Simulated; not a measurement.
Born–Oppenheimer molecular dynamics of C2H9BO (13 atoms, charge 0, multiplicity 1). It starts at the highest image of a converged band. Of that band: The profile has 2 maxima (images 6, 9) with wells between them (image 7): this band takes more than one step, which may be the mechanism or a detour left from its start path. Neighbouring images differ by up to 1.5 eV, so the band resolves the path poorly. A vibrational analysis at the climbing image gives one clearly imaginary mode, 1383i cm⁻¹: a first-order saddle point.

All numbers below come from an electronic-structure code, RKS B3LYP-D4/6-31G*.

```
ensemble                      : NVE (velocity Verlet)
time step                     : 0.5 fs
steps asked                   : 200
starting velocities drawn for : 100 K
seed                          : 2656
```

First frame:

```xyz
13
Properties=species:S:1:pos:R:3
B -0.003 0.342 -0.004
O 0.113 -0.168 1.528
H -0.761 -0.490 1.807
C 1.382 0.158 -0.748
H 1.533 -0.904 -0.986
H 1.413 0.709 -1.696
H 2.240 0.480 -0.145
C -1.386 -0.052 -0.680
H -2.268 0.164 -0.060
H -1.530 0.469 -1.634
H -1.398 -1.129 -0.905
H -0.094 1.650 0.414
H -0.030 1.052 1.243
```

Question: What does the run give?

Answer: All steps were run.

- steps done: 200
- time covered: 100 fs
- mean temperature over the second half: 1232 K
- spread of the potential energy over the second half: 7.1 meV per atom
- mean potential energy of the second half above the start: -123.8 meV per atom

The conserved energy stayed within 0.11 meV per atom of its start (net change 0.04 meV per atom), so the integration is sound. The kinetic energy rose, since the run started high on the potential surface and went downhill. It ends in pieces (C2H7BO + H2), so much of that is their flight and rotation, not heat. A run of 0.1 ps of so small a system gives no equilibrium averages. The orbitals stay closed-shell, which can raise the energy where a bond breaks towards radicals; this wasn't checked here.

Question: What happens to the structure?

Answer: Between its relaxed ends the band would form B1–H12, O2–H13 and break H12–H13. These pairs go: B1–H12 1.38 → 10.66 Å, O2–H13 1.26 → 11.93 Å, H12–H13 1.02 → 0.75 Å. In the last frame they stand as before the step (other bonds may differ from the relaxed reactants and products). Also parted: B1–H13 1.44 → 11.29 Å. It ends as C2H7BO + H2. Pairs count as bonded within 1.25 times the sum of covalent radii (0.12 Å more for H–H). Another seed would give other details.

Question: How do temperature and energy run in time?

Answer: 
```json
{"time (fs)": "0", "T (K)": "100", "potential energy less start (eV)": "0.000", "conserved less start (meV/atom)": "0.00"}
{"time (fs)": "8", "T (K)": "83", "potential energy less start (eV)": "0.025", "conserved less start (meV/atom)": "0.09"}
{"time (fs)": "16", "T (K)": "699", "potential energy less start (eV)": "-0.851", "conserved less start (meV/atom)": "0.03"}
{"time (fs)": "24", "T (K)": "1188", "potential energy less start (eV)": "-1.546", "conserved less start (meV/atom)": "0.08"}
{"time (fs)": "32", "T (K)": "1367", "potential energy less start (eV)": "-1.802", "conserved less start (meV/atom)": "0.00"}
{"time (fs)": "40", "T (K)": "1323", "potential energy less start (eV)": "-1.739", "conserved less start (meV/atom)": "0.01"}
{"time (fs)": "48", "T (K)": "1090", "potential energy less start (eV)": "-1.407", "conserved less start (meV/atom)": "0.05"}
{"time (fs)": "56", "T (K)": "1245", "potential energy less start (eV)": "-1.628", "conserved less start (meV/atom)": "0.01"}
{"time (fs)": "64", "T (K)": "1196", "potential energy less start (eV)": "-1.557", "conserved less start (meV/atom)": "0.06"}
{"time (fs)": "72", "T (K)": "1338", "potential energy less start (eV)": "-1.760", "conserved less start (meV/atom)": "0.03"}
{"time (fs)": "80", "T (K)": "1264", "potential energy less start (eV)": "-1.654", "conserved less start (meV/atom)": "0.05"}
{"time (fs)": "88", "T (K)": "1169", "potential energy less start (eV)": "-1.519", "conserved less start (meV/atom)": "0.02"}
{"time (fs)": "96", "T (K)": "1198", "potential energy less start (eV)": "-1.561", "conserved less start (meV/atom)": "0.02"}
```

Run time: 10 min on 1 thread of Arm Neoverse V1, with other jobs on the host, peak memory 0.15 GiB.
